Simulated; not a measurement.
Values are calculated unless marked as measured or tabulated.
Tm I, configuration [Kr] 4d10 4f14 5s1 5p6 6s2 (not the ground configuration). Level of theory: Dirac Kohn-Sham, LDA (Slater exchange, VWN5 correlation), spin-unpolarised, spherical densities, finite nucleus; Fermi nuclear charge, rms radius 5.2256 fm (a radial shooting solver on a logarithmic mesh with Libxc functionals).

Radial electron density D(r) = 4 pi r^2 rho(r):

| r (bohr) | D(r) (e/bohr) |
|---|---|
| 0.001159 | 7.246 |
| 0.001583 | 11.73 |
| 0.002163 | 18.56 |
| 0.002955 | 28.54 |
| 0.004005 | 41.75 |
| 0.005471 | 58.52 |
| 0.007475 | 76.32 |
| 0.01021 | 90.62 |
| 0.01395 | 95.97 |
| 0.01891 | 91.28 |
| 0.02583 | 84.90 |
| 0.03529 | 92.31 |
| 0.04821 | 114.3 |
| 0.06586 | 123.1 |
| 0.08926 | 104.3 |
| 0.1219 | 96.12 |
| 0.1666 | 111.3 |
| 0.2276 | 88.39 |
| 0.3084 | 53.80 |
| 0.4214 | 60.72 |
| 0.5757 | 53.90 |
| 0.7865 | 27.68 |
| 1.074 | 14.69 |
| 1.456 | 8.512 |
| 1.989 | 3.445 |
| 2.718 | 1.286 |
| 3.713 | 0.7093 |
| 5.072 | 0.3166 |
| 6.874 | 0.07287 |
| 9.391 | 0.006323 |
| 12.83 | 0.0001716 |

D(r) has 4 maxima, at r = 0.0138, 0.0618, 0.172, 0.468 bohr, and minima at 0.0267, 0.112, 0.331 bohr, inside which lie 2.01, 11.12, 29.75 electrons.

Timing: the calculation behind this needed 0.25 s on one thread (processor not recorded).
